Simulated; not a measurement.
Reactions of C₅H₉B (`CBCC#CC`).

Calculated with an electronic-structure code (gas phase, PBE0-D4/def2-TZVP geometries, no zero-point term in ΔE). CCSD(T)/CBS adds triple-zeta CCSD(T) − MP2 to the extrapolated MP2 energy (def2 sets, frozen cores). This one scheme is used for every species. Functionals use def2-TZVPP. B3LYP here is the variant with VWN-RPA as its local correlation; programs differ in this. For Br, Ga, Ge outer-core shells are correlated without core-valence functions, which leaves a few kJ/mol of doubt a bond. Scalar relativity is left out up to krypton. Each species was taken in one conformer, which may not be the lowest. Close contacts that the SMILES don't draw, and that count in the energies: Br···B 2.47 Å in `CBCBr`.

```
                                                  reaction  ωB97M-V (kcal/mol)  B3LYP-D4 (kcal/mol)  PBE-D4 (kcal/mol)  PBE0-D4 (kcal/mol)
           `CBCC#CC` + `C[SiH2]N` → `CB[SiH2]N` + `CC#CCC`                19.3                 17.7               18.2                18.1
                           `CBCC#CC` + H₂ → `CC#CC` + `BC`                -2.8                 -3.2                0.2                -1.6
`CBCC#CC` + `[CH3][GaH][F]` → `C[BH][GaH][CH3]` + `CC#CCF`                54.6                 53.3               52.9                53.5
                                   `CBCC#CC` → `C=CCC1BC1`                16.1                 18.4               17.0                15.5
                     `CBCC#CC` + `C=N` → `C=NBC` + `CC#CC`               -25.8                -28.5              -27.7               -26.6
                         `CBCC#CC` + NH₃ → `CBCN` + `C#CC`                14.8                 15.2               17.5                16.9
                         `CBCC#CC` + H–F → `CBF` + `CC#CC`               -36.0                -36.6              -32.9               -33.5
                `CBCC#CC` + GeH₄ → `C[BH][GeH3]` + `CC#CC`                 4.3                  3.5                4.3                 4.1
             `CBCC#CC` + `[SiH3]S` → `CC#CS[SiH3]` + `CBC`                 3.3                  1.9                2.7                 3.1
                        `CBCC#CC` + HBr → `CBCBr` + `C#CC`                 5.7                  5.9                7.2                 7.4
```

Task: Give the CCSD(T)/CBS values in the same order. (Estimate.)

Result: Computed: 18.1, -2.5, 54.6, 17.5, -24.9, 15.5, -34.0, 3.1, 3.3, 4.6 kcal/mol.

Largest T1 diagnostic: 0.014, for `C=NBC`.

Wall times of runs on species here (2 to 15 atoms): PBE-D4/def2-TZVPP single point (25 runs), 0.1 to 4.1 s each; PBE0-D4/def2-TZVPP single point (25 runs), 0.05 to 4.3 s each; B97M-V/def2-TZVPP single point (20 runs), 0.15 to 14 s each; wB97M-V/def2-TZVPP single point (25 runs), 0.15 to 17 s each; CCSD(T)/def2-TZVPP single point (25 runs), 0.1 s to 21 min each; PBE0-D4/def2-TZVP vibrational analysis (20 runs), 0.15 s to 4.5 min each. They ran on 2 to 4 threads of various AMD EPYC, Arm Neoverse and Intel Xeon processors (where recorded). Some hosts were shared with other jobs. The program was a development build.
